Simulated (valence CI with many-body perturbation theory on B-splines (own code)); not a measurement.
## Energy levels of Og XXXVIII

Method: relativistic CI+MBPT: three valence electrons over a frozen Dirac-Fock core [Xe] 4f14 5d10, radial functions for each j: 7 s, 7 p, 7 d, 7 f, 4 g, 2 h, with the one-electron correlation potential Σ1 (screened to all orders), the two-electron term Σ2, the three-electron term Σ3, Breit, model QED; selected single and double excitations, second order for the rest, scaled by the run's own slope (own B-spline code, finite nucleus).

The last digits are not significant, and no measured levels were compared; by estimate large intervals hold to a few tenths of a per cent, small ones and those within an open d or f shell to about a per cent. Excitations out of the core, of the other parity, are not computed and may begin above about 184 eV (a cautious bound); beyond it only levels of the ground parity were kept, without lifetimes. The start configuration was taken from a lighter ion of the sequence.

Levels 136 to 147 of 147, with energies above the lowest level, (5f5/2^3) J=9/2. "Leading %" is the weight of the configuration and term that name the level; weights of strongly mixed levels are sums over their largest components and can fall short. In the jj column 3d3/2^4 stands for four electrons in 3d with j = 3/2.

| No. | Configuration | Term | J | E (cm⁻¹) | Leading % | Second component | Leading jj |
| --- | --- | --- | --- | --- | --- | --- | --- |
| 136 | 5f2 6p | 2H° | 11/2 | 2040100 | 46 | 38 % 5f2 6p 4G° | 5f7/2^2 6p3/2 (97 %) |
| 137 | 5f2 6p | 2G° | 9/2 | 2041900 | 42 | 36 % 5f2 6p 4F° | 5f7/2^2 6p3/2 (97 %) |
| 138 | 5f2 6p | 2D° | 5/2 | 2047100 | 40 | 34 % 5f2 6p 2F° | 5f7/2^2 6p3/2 (99 %) |
| 139 | 5f2 6p | 4I° | 15/2 | 2047400 | 60 | 38 % 5f2 6p 2K° | 5f7/2^2 6p3/2 (91 %) |
| 140 | 5f2 6p | 2H° | 11/2 | 2048700 | 43 | 42 % 5f2 6p 4G° | 5f7/2^2 6p3/2 (97 %) |
| 141 | 5f2 6p | 2F° | 7/2 | 2052200 | 49 | 18 % 5f2 6p 4D° | 5f7/2^2 6p3/2 (99 %) |
| 142 | 5f2 6p | 2P° | 1/2 | 2066500 | 67 | 20 % 5f2 6p 2S° | 5f7/2^2 6p3/2 (96 %) |
| 143 | 5f2 6p | 2G° | 9/2 | 2071800 | 49 | 27 % 5f2 6p 2H° | 5f7/2^2 6p3/2 (96 %) |
| 144 | 5f2 6p | 2F° | 7/2 | 2075700 | 49 | 34 % 5f2 6p 4D° | 5f7/2^2 6p3/2 (98 %) |
| 145 | 5f2 6p | 2P° | 3/2 | 2080400 | 48 | 20 % 5f2 6p 2D° | 5f7/2^2 6p3/2 (96 %) |
| 146 | 5f2 6p | 2D° | 5/2 | 2089100 | 54 | 23 % 5f2 6p 4P° | 5f7/2^2 6p3/2 (98 %) |
| 147 | 5f2 6p | 2P° | 3/2 | 2134000 | 73 | 9 % 5f2 6p 4P° | 5f7/2^2 6p3/2 (96 %) |

Where two levels of one J and parity lie close, their mixing, g and order are uncertain.

The calculation behind this took 1.9 min on one thread of Intel Xeon at 2.3 GHz. The host was shared, so the time is rough.
